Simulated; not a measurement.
Task: Coulomb parameter of the 5f shell of the berkelium ion Bk+ in the model configuration [Rn] 5f8 7s1 7p1, as a second difference U = [E(n + 1) + E(n - 1) - 2 E(n)] / (1)^2 with all orbitals relaxed. "Bare": the charge of the atom changes with n. "Screened": the 7p shell takes up the change at fixed total charge, which measures U(5f,5f) + U(7p,7p) - 2 U(5f,7p). Calculated with a radial shooting solver on a logarithmic mesh with Libxc functionals: Dirac Kohn-Sham, LDA (Slater exchange, Perdew-Wang correlation), spin-unpolarised, spherical densities, finite nucleus; open shells are shared between the two j in proportion to 2j + 1; Fermi nuclear charge, rms radius 5.82 fm (estimated from 0.836 A^(1/3) + 0.57 fm). Estimate both.

Result: U(bare) = 12.785 eV, U(screened by 7p) = 5.603 eV, against the Slater integral F0(5f,5f) = 20.830 eV with frozen orbitals.

Run times: 5 timed runs behind this needed 0.19 to 0.21 s of wall time each (median 0.2 s), on one thread (processor not recorded).
